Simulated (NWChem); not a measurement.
System: GaH5SO; SMILES of its parts S.[OH][GaH2]

Here is an NWChem input.

```
start job
memory heap 200 mb stack 900 mb global 1100 mb
geometry units angstroms noautoz
  Ga     0.399403     0.774976    -0.055261
  H      1.172133     1.122887     1.267399
  H      0.983416     0.657574    -1.503446
  O     -1.410511     1.037632    -0.032454
  H     -1.726370     1.496841     0.752127
  S     -0.215655    -1.835859     0.290110
  H     -1.383373    -1.136666     0.240385
  H     -0.239724    -2.094271    -1.035585
end
basis spherical
  * library def2-svp
end
dft
  xc xtpss03 ctpss03
  iterations 150
  mulliken
end
task dft energy
```

Excerpt of the output:

```
             Northwest Computational Chemistry Package (NWChem) 7.3.0
             --------------------------------------------------------

 C1  symmetry detected

                             Geometry "geometry" -> ""
                             -------------------------

 Output coordinates in angstroms (scale by  1.889725989 to convert to a.u.)

  No.       Tag          Charge          X              Y              Z
 ---- ---------------- ---------- -------------- -------------- --------------
    1 Ga                  31.0000     0.38365425     0.77311272     0.00539822
    2 H                    1.0000     1.04574966     1.05667249     1.40139490
    3 H                    1.0000     1.05102160     0.86620144    -1.40812558
    4 O                    8.0000    -1.44261899     0.84992266    -0.05881476
    5 H                    1.0000    -1.84544024     1.19100566     0.74592406
    6 S                   16.0000     0.03084339    -1.90779361     0.05338405
    7 H                    1.0000    -1.20006352    -1.32733517     0.00004587
    8 H                    1.0000     0.10290834    -2.02772213    -1.29021079

 Effective nuclear repulsion energy (a.u.)     261.8117887012

                                 NWChem DFT Module
                                 -----------------

 Summary of "ao basis" -> "ao basis" (spherical)
 ------------------------------------------------------------------------------
       Tag                 Description            Shells   Functions and Types
 ---------------- ------------------------------  ------  ---------------------
 Ga                         def2-svp                12       32   5s4p3d
 H                          def2-svp                 3        5   2s1p
 O                          def2-svp                 6       14   3s2p1d
 S                          def2-svp                 8       18   4s3p1d

            General Information
            -------------------
          SCF calculation type: DFT
          Wavefunction type:  closed shell.
          No. of atoms     :     8
          No. of electrons :    60
           Alpha electrons :    30
            Beta electrons :    30
          Charge           :     0
          Spin multiplicity:     1
          Use of symmetry is: off; symmetry adaption is: off
          Maximum number of iterations: 150
          AO basis - number of functions:    89
                     number of shells:    41
          Convergence on energy requested:  1.00D-06
          Convergence on density requested:  1.00D-05
          Convergence on gradient requested:  5.00D-04

              XC Information
              --------------
                  TPSS metaGGA Exchange Functional  1.000
             TPSS03 metaGGA Correlation Functional  1.000

             Grid Information
             ----------------
          Grid used for XC integration:  medium
          Radial quadrature: Mura-Knowles
          Angular quadrature: Lebedev.
          Tag              B.-S. Rad. Rad. Pts. Rad. Cut. Ang. Pts.
          ---              ---------- --------- --------- ---------
          Ga                  1.30      112          10.0       590
          H                   0.35       45          11.0       434
          O                   0.60       49          10.0       434
          S                   1.00       88          10.0       590
          Grid pruning is: on
          Number of quadrature shells:   474
          Spatial weights used:  Erf1

      Superposition of Atomic Density Guess
      -------------------------------------

 Sum of atomic energies:       -2397.51072841

      Non-variational initial energy
      ------------------------------

 Total energy =   -2398.102891
 1-e energy   =   -3861.372251
 2-e energy   =    1201.457571
 HOMO         =      -0.331474
 LUMO         =       0.041258

     ---------------------------------------------
      Total Density - Mulliken Population Analysis
     ---------------------------------------------

    Atom       Charge   Shell Charges
 -----------   ------   -------------------------------------------------------
    1 Ga  31    30.24   2.00  2.00  2.00  0.93  0.20  6.00  5.98  0.65  0.41  8.10  1.83  0.15
    2 H    1     1.18   0.69  0.49  0.01
    3 H    1     1.19   0.70  0.48  0.01
    4 O    8     8.96   1.99  1.12  0.67  3.13  2.04  0.00
    5 H    1     0.67   0.53  0.07  0.06
    6 S   16    16.19   2.00  1.99  1.19  0.63  5.94  1.74  2.67  0.03
    7 H    1     0.79   0.57  0.19  0.03
    8 H    1     0.79   0.58  0.19  0.03

   convergence    iter        energy       DeltaE   RMS-Dens  Diis-err
 ---------------- ----- ----------------- --------- --------- ---------
 d= 0,ls=0.0,diis     1  -2400.7913653969 -2.66D+03  2.65D-02  7.70D-01
 d= 0,ls=0.0,diis     2  -2400.3088022150  4.83D-01  2.06D-02  5.16D+00
 d= 0,ls=0.0,diis     3  -2400.8834755381 -5.75D-01  2.51D-03  7.73D-02
 d= 0,ls=0.0,diis     4  -2400.8895529109 -6.08D-03  8.06D-04  2.39D-02
 d= 0,ls=0.0,diis     5  -2400.8910400680 -1.49D-03  2.42D-04  1.14D-03
  Resetting Diis
 d= 0,ls=0.0,diis     6  -2400.8911296245 -8.96D-05  7.21D-05  3.99D-05
 d= 0,ls=0.0,diis     7  -2400.8911350128 -5.39D-06  5.23D-05  4.01D-06
 d= 0,ls=0.0,diis     8  -2400.8911339766  1.04D-06  3.21D-05  1.27D-05
 d= 0,ls=0.0,diis     9  -2400.8911355421 -1.57D-06  6.31D-06  5.40D-07
 d= 0,ls=0.0,diis    10  -2400.8911355998 -5.77D-08  7.56D-07  1.18D-08

         Total DFT energy =    -2400.891135599759
      One electron energy =    -3862.311365969570
           Coulomb energy =     1310.787562072844
    Exchange-Corr. energy =     -111.179120404256
 Nuclear repulsion energy =      261.811788701223

 Numeric. integr. density =       59.999983187708

                       DFT Final Molecular Orbital Analysis
                       ------------------------------------

[...]
```

Level: TPSS/def2-SVP. Structure relaxed at the PBE0/def2-SVP level.
